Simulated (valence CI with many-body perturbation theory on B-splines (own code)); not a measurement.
Values are calculated unless marked as measured or tabulated.
## Hyperfine factors and g values of Rg CV

Method: relativistic CI+MBPT: five valence electrons over a frozen Dirac-Fock core [He], radial functions for each j: 11 s, 11 p, 10 d, 8 f, 5 g, 2 h, with the one-electron correlation potential Σ1, the two-electron term Σ2, the three-electron term Σ3, Breit, model QED; selected CI, second order for the rest, scaled by the run's own slope (own B-spline code, finite nucleus).

The last digits are not significant, and no measured levels were compared; by estimate large intervals hold to a few tenths of a per cent, small ones and those within an open d or f shell to about a per cent. Among the levels kept, up to 5000 cm⁻¹ of a level comes from second order outside the variational space, and about a tenth of that is noise between levels of different J, which matters for small intervals. The start configuration was taken from a lighter ion of the sequence.

A/g_I is the dipole constant over the nuclear g factor μ/I (μ in nuclear magnetons, uniformly magnetised nucleus), B/Q the quadrupole constant per barn. Both hold the static response of the core; the bare values leave it out. Large factors of s and p1/2 electrons are usually good to 5 to 10 %; those of open d and f shells near neutrality can be off by tens of per cent, and small factors of p3/2, d and f electrons come from cancelling terms and can be off by a factor of two or in sign, in half-filled shells by more. B is blank for J = 1/2, where it vanishes, and for nearly pure S terms. Energies count from the lowest level.

Levels are named by their leading jj configuration (3d3/2^4 stands for four electrons in 3d with j = 3/2), which in mixed levels can hold well under half, so a name can repeat and another be missing. Letters in brackets count levels of one name in rising energy.

| Level | E (eV) | g | A/g_I (MHz) | A/g_I bare | B/Q (MHz/b) | B/Q bare |
| --- | --- | --- | --- | --- | --- | --- |
| (2s^2 2p1/2^2 2p3/2) J=3/2 | 0 | 1.252 | 3220000 | 3280000 | 7020000 | 7030000 |
| (2s^2 2p1/2 2p3/2^2) J=3/2 | 10579 | 1.394 | -1.60e+07 | -1.59e+07 | 150000 | 150000 |
| (2s^2 2p1/2 2p3/2^2) J=5/2 | 10591 | 1.105 | 2.25e+07 | 2.25e+07 | -5560 | -5570 |
| (2s^2 2p1/2 2p3/2^2) J=1/2 | 10704 | 0.527 | 9.95e+07 | 9.93e+07 |  |  |
| (2s 2p1/2^2 2p3/2^2) J=5/2 | 11201 | 1.376 | 5.07e+07 | 5.03e+07 | 355000 | 355000 |
| (2s 2p1/2^2 2p3/2^2) J=1/2 | 11401 | 1.879 | 2.41e+08 | 2.39e+08 |  |  |
| (2s 2p1/2^2 2p3/2^2) J=3/2 | 11404 | 1.125 | -4.44e+07 | -4.38e+07 | -301000 | -302000 |
| (2s^2 2p1/2^2 3s) J=1/2 | 18738 | 1.950 | 6.92e+07 | 6.87e+07 |  |  |
| (2s^2 2p1/2^2 3p1/2) J=1/2 | 18927 | 0.609 | 3.06e+07 | 3.05e+07 |  |  |
| (2s^2 2p3/2^3) J=3/2 | 21356 | 1.246 | 3270000 | 3330000 | -7230000 | -7240000 |
| (2s 2p1/2 2p3/2^3) J=3/2 [a] | 21865 | 1.555 | 4.90e+07 | 4.85e+07 | -5460000 | -5470000 |
| (2s 2p1/2 2p3/2^3) J=5/2 | 21900 | 1.226 | 7.03e+07 | 6.99e+07 | -7480000 | -7490000 |
| (2s 2p1/2 2p3/2^3) J=3/2 [b] | 22049 | 0.929 | 2060000 | 2390000 | -2790000 | -2800000 |
| (2s 2p1/2 2p3/2^3) J=1/2 | 22053 | 1.291 | -1.09e+08 | -1.08e+08 |  |  |
| (2s^2 2p1/2^2 3p3/2) J=3/2 | 22058 | 1.297 | 1030000 | 1060000 | 2360000 | 2360000 |
| (2s^2 2p1/2^2 3d3/2) J=3/2 | 22201 | 0.762 | 576000 | 577000 | 439000 | 441000 |
| (2p1/2^2 2p3/2^3) J=3/2 | 22743 | 1.249 | 3080000 | 3240000 | -7090000 | -7100000 |
| (2s^2 2p1/2^2 3d5/2) J=5/2 | 22834 | 1.167 | 184000 | 183000 | 401000 | 402000 |
| (2s^2 2p1/2^2 4s) J=1/2 | 28537 | 1.974 | 2.77e+07 | 2.76e+07 |  |  |
| (2s^2 2p1/2^2 4p1/2) J=1/2 | 28609 | 0.635 | 1.25e+07 | 1.25e+07 |  |  |
| (2s^2 2p1/2 2p3/2 3s) J=3/2 [a] | 29372 | 1.612 | 5070000 | 5000000 | 4690000 | 4700000 |
| (2s^2 2p1/2 2p3/2 3s) J=5/2 | 29382 | 1.246 | 3.58e+07 | 3.57e+07 | 7030000 | 7040000 |
| (2s^2 2p1/2 2p3/2 3s) J=1/2 | 29390 | 1.255 | -5.10e+07 | -5.07e+07 |  |  |
| (2s^2 2p1/2 2p3/2 3s) J=3/2 [b] | 29398 | 0.884 | 2.32e+07 | 2.33e+07 | 3890000 | 3890000 |
| (2s^2 2p1/2 2p3/2 3p1/2) J=1/2 | 29551 | 1.699 | -3.81e+07 | -3.79e+07 |  |  |
| (2s^2 2p1/2 2p3/2 3p1/2) J=3/2 [a] | 29553 | 1.070 | 1.80e+07 | 1.80e+07 | 1380000 | 1380000 |
| (2s^2 2p1/2 2p3/2 3p1/2) J=5/2 | 29557 | 0.979 | 2.81e+07 | 2.81e+07 | 6990000 | 7000000 |
| (2s^2 2p1/2 2p3/2 3p1/2) J=3/2 [b] | 29672 | 1.249 | 5260000 | 5320000 | 7040000 | 7050000 |
| (2s^2 2p1/2^2 4p3/2) J=3/2 | 29894 | 1.315 | 4720000 | 4690000 | 1240000 | 1240000 |
| (2s 2p1/2^2 2p3/2 3s) J=5/2 | 29928 | 1.518 | 6.41e+07 | 6.36e+07 | 7090000 | 7100000 |
| (2s^2 2p1/2^2 4d3/2) J=3/2 | 29953 | 0.779 | 242000 | 242000 | 210000 | 211000 |
| (2s 2p1/2^2 2p3/2 3s) J=3/2 [a] | 29995 | 1.347 | 6.75e+07 | 6.69e+07 | 3380000 | 3380000 |
| (2s 2p1/2^2 2p3/2 3s) J=1/2 | 30109 | 0.803 | -9.84e+07 | -9.72e+07 |  |  |
| (2s 2p1/2^2 2p3/2 3p1/2) J=5/2 | 30127 | 1.251 | 5.63e+07 | 5.59e+07 | 7020000 | 7030000 |
| (2s 2p1/2^2 2p3/2 3p1/2) J=3/2 [a] | 30136 | 1.573 | 7.04e+07 | 6.98e+07 | 4830000 | 4840000 |
| (2s 2p1/2^2 2p3/2 3s) J=3/2 [b] | 30136 | 1.329 | -2.50e+07 | -2.46e+07 | 5220000 | 5220000 |
| (2s^2 2p1/2^2 4d5/2) J=5/2 | 30224 | 1.181 | 115000 | 114000 | 185000 | 185000 |
| (2s^2 2p1/2^2 4f5/2) J=5/2 | 30245 | 0.837 | 62200 | 62200 | 56500 | 56800 |
| (2s 2p1/2^2 2p3/2 3p1/2) J=1/2 | 30294 | 1.247 | -8.54e+07 | -8.44e+07 |  |  |
| (2s 2p1/2^2 2p3/2 3p1/2) J=3/2 [b] | 30295 | 0.927 | -2.86e+07 | -2.82e+07 | 3840000 | 3840000 |

The run behind this took 84 s (wall time) on one thread of Arm Neoverse V1. The host was shared with other jobs.
